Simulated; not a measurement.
A set of 12 reactions (ligand exchange), with CCSD(T)/CBS values in kJ/mol:

```csv
reaction,ΔE
`O[SiH2]O[SiH](Cl)Cl` + H₂S → `S[SiH](Cl)Cl` + `O[SiH2]O`,69.2
`[F][Al]([SH])[Br]` + CH₃OH → `C[O][Al]([F])[SH]` + HBr,28.2
`[F][Sc]([Cl])[O][SiH3]` + `O[SiH3]` → `[F][Sc]([O][SiH3])[O][SiH3]` + HCl,15.4
`CO[Si](C)(O)F` + H–F → `CO[Si](O)(F)F` + CH₄,-148.1
`N=C[SiH2]F` + NH₃ → `N=C[SiH2]N` + H–F,81.6
`C[O][Al]([CH3])[OH]` + `O[SiH3]` → `C[O][Al]([OH])[O][SiH3]` + CH₄,-160.2
`Cl[Si](Cl)(Cl)Br` + `O[SiH3]` → `[SiH3]O[Si](Cl)(Cl)Cl` + HBr,-42.8
`C[S][SnH2][Cl]` + `FCS` → `FC[S][SnH2][Cl]` + CH₃SH,0.9
`Cl[SiH](Cl)C[CH2][GeH3]` + `C=C[SiH2]S` → `C=C[SiH2]S[SiH](Cl)Cl` + `C[CH2][GeH3]`,-67.2
`C[Si]1([AlH2])CC1` + HCl → `C[Si]1(Cl)CC1` + `[AlH3]`,-79.0
`C[SiH](F)[SiH2]O` + H₂S → `C[SiH](F)[SiH2]S` + H₂O,18.5
`NC[SiH2][NH][AlH2]` + NH₃ → `NC[SiH2]N` + `[NH2][AlH2]`,7.8
```

Computed with an electronic-structure code on PBE0-D4/def2-TZVP structures; ΔE is electronic, products minus reactants. CBS: MP2 limit from def2 TZ/QZ plus the TZ coupled-cluster correction, frozen cores. This one scheme is used for every species. Functionals use def2-TZVPP. B3LYP here is the variant with VWN-RPA as its local correlation; programs differ in this. Elements past krypton have def2 core potentials. For Br, Ge, Sc, Sn outer-core shells are correlated without core-valence functions, which leaves a few kJ/mol of doubt a bond. Scalar relativity is left out up to krypton. Each species was taken in one conformer, which may not be the lowest.

**Question.** Give the mean, mean absolute and largest difference (level minus CCSD(T)/CBS, kJ/mol) for: PBE-D4, r2SCAN-D4, B3LYP-D4, ωB97M-V, B2PLYP, PBE, r2SCAN, PBE0, HF/def2-TZVPP, CCSD/def2-TZVPP, HF/def2-QZVPP, MP2/def2-QZVPP, HF/CBS(def2), CCSD/CBS(def2). (Best estimate.)

**Answer.** Computed: 
```tsv
level	mean	mean absolute	largest
PBE-D4	2.9	8.0	17.9
r2SCAN-D4	0.3	3.3	8.8
B3LYP-D4	-0.9	3.6	-8.0
ωB97M-V	0.1	3.2	-10.7
B2PLYP	-0.5	4.4	9.6
PBE	3.7	8.3	-19.7
r2SCAN	0.6	3.9	9.6
PBE0	2.4	5.8	-13.5
HF/def2-TZVPP	-2.4	14.2	-28.0
CCSD/def2-TZVPP	-0.3	4.2	-9.7
HF/def2-QZVPP	-2.7	15.2	-30.5
MP2/def2-QZVPP	-1.3	2.2	-6.7
HF/CBS(def2)	-2.8	15.4	-30.8
CCSD/CBS(def2)	-0.4	2.1	-4.7
```

The largest T1 diagnostic in the set is 0.015, for `[F][Sc]([O][SiH3])[O][SiH3]` (customary mark 0.02).

CCSD(T)/CBS is a level of theory with its own doubt, and the functionals carry their triple-zeta basis error, so these figures describe this set and don't rank the functionals.

Wall times of runs on species here (2 to 14 atoms): PBE-D4/def2-TZVPP single point (40 runs), 0.2 to 10 s each on 2 to 4 threads, plus one NVIDIA H100 GPU for 6 of the runs; B3LYP-D4/def2-TZVPP single point (40 runs), 0.25 to 36 s each on 2 to 4 threads, plus one NVIDIA H100 GPU for 6 of the runs; CCSD(T)/def2-QZVPP single point (14 runs), 0.75 s to 2.1 min each on 2 to 4 threads, plus one NVIDIA H100 GPU for 3 of the runs; PBE0-D4/def2-TZVP vibrational analysis (29 runs), 0.8 s to 11 min each on 2 to 4 threads, plus one NVIDIA H100 GPU for 4 of the runs. They ran on various AMD EPYC, Arm Neoverse and Intel Xeon processors (where recorded). Some hosts and some GPUs were shared with other jobs. The program was a development build.
